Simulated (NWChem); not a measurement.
```json
[
 {"": "A", "SMILES": "N[Se]I", "formula": "NH2SeI", "geometry optimised at": "PBE0/def2-SVP"},
 {"": "B", "SMILES": "[CH3][Cd][I]", "formula": "CH3CdI", "geometry optimised at": "PBE0/def2-SVP"},
 {"": "C", "SMILES": "[NH2][Be][Br]", "formula": "BeNH2Br", "geometry optimised at": "B3LYP/6-31G* (spherical d)"},
 {"": "D", "SMILES": "[OH][SnH]([Cl])[Cl]", "formula": "SnH2OCl2", "geometry optimised at": "PBE0/def2-SVP"}
]
```

Task: Rank by dipole moment, lowest first, as NWChem gives it at LC-wPBE (HJS exchange hole, range parameter 0.4 per bohr)/def2-SVP; def2 core potentials past Kr. Flexible species stand in one conformer each, which need not be the lowest.

Result: D (1.07 D), A (2.15 D), C (2.53 D), B (2.83 D)
